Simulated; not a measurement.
The numbers below are computed, except where a source is named.
Ionisation of Pu, [Rn] 5f6 7s2, to Pu+, [Rn] 5f6 7s1, under several functionals. Dirac Kohn-Sham, spin-unpolarised, spherical densities, finite nucleus; open shells are shared between the two j in proportion to 2j + 1; a radial shooting solver on a logarithmic mesh with Libxc functionals. The NIST Atomic Spectra Database gives 6.026 eV (measured). Rank these functionals by the error of their Delta-SCF ionisation energy: Wu-Cohen GGA; exchange-only LDA; PW91; RPBE.

Answer. From best to worst: RPBE 6.224 eV (+0.199); exchange-only LDA 5.711 eV (-0.315); Wu-Cohen GGA 6.353 eV (+0.327); PW91 6.381 eV (+0.356). Spin polarisation and multiplet splitting are left out, so open shells lie too high by an amount that depends on their filling. Sharing an open shell by 2j + 1 raises it above the true ground level by a part of the spin-orbit splitting, which enters the differences from NIST.

Beside tabulated values, note that spin-unpolarised runs miss the spin-polarisation part of the exchange energy of open shells.

Cost: 8 timed runs behind this took 0.28 to 0.35 s of wall time each (median 0.3 s), on one thread (processor not recorded).
